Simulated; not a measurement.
**Four-centre ligand exchange**

Start structure (CH₅Cl₃Si, singlet), relaxed at PBE0-D4/def2-TZVP:

```
10
angstrom
Si -0.3779 0.9433 -1.8782
Cl 1.0048 2.0164 -0.8505
Cl 0.3208 -0.9347 -2.2016
Cl -2.1015 0.8538 -0.8103
H -0.6384 1.5948 -3.1692
H 1.3041 -0.6084 1.3231
C 0.3585 -0.8950 1.7824
H -0.2528 -0.0065 1.9378
H 0.5505 -1.3770 2.7406
H -0.1682 -1.5869 1.1259
```

The step: SiHCl₃ ([Cl][SiH]([Cl])[Cl]) + CH₄ → CH₄Cl₂Si ([CH3][SiH]([Cl])[Cl]) + HCl; bonds formed: Si1–C7, Cl2–H6; bonds broken: Si1–Cl2, H6–C7. Basis: def2-TZVPP and def2-QZVPP; cores frozen in the correlated methods. Extrapolation: Hartree–Fock as exp(−7.88 √X), correlation as X^−2.97. Energies below are by CCSD(T) at an estimated basis limit (MP2 extrapolated from triple and quadruple zeta, plus CCSD(T) − MP2 in triple zeta).

(1) What are the electronic barrier and the energy of the step, from the start structure to the end structure? (Judge from chemistry; the value comes from the calculation.)

T1 diagnostic: at most 0.010.

Results:

(1) Computed: Barrier 67.82 kcal/mol; step energy 20.67 kcal/mol (uphill); reverse barrier, their difference, 47.15 kcal/mol. Barrier and step energy count from the start structure, the reverse barrier from the end structure.

The saddle point: One imaginary mode of 531i cm⁻¹.
```csv
pair,start (Å),saddle (Å),end (Å)
Si1–C7,4.16,2.12,1.85
Cl2–H6,3.42,1.73,1.28
Si1–Cl2,2.03,2.46,3.86
H6–C7,1.09,1.25,4.59
```

Zero-point energy (harmonic, PBE0-D4): ZPE is 37.36 kcal/mol at the start and 35.76 kcal/mol at the saddle, so the barrier goes from 67.82 to 66.22 kcal/mol.

Labels in which every atom is bracketed show which atoms are joined, not bond orders.

For scale, one of the runs: CCSD(T)/def2-TZVPP, 269 basis functions, launched by `dft run in.yaml --threads 8 --pin off --events-out ev --progress --plain --max-ram 19148MiB`. Hardware: 8 CPU threads of an Arm Neoverse V2, shared host. Wall time 100 s; peak host memory 6.3 GiB.
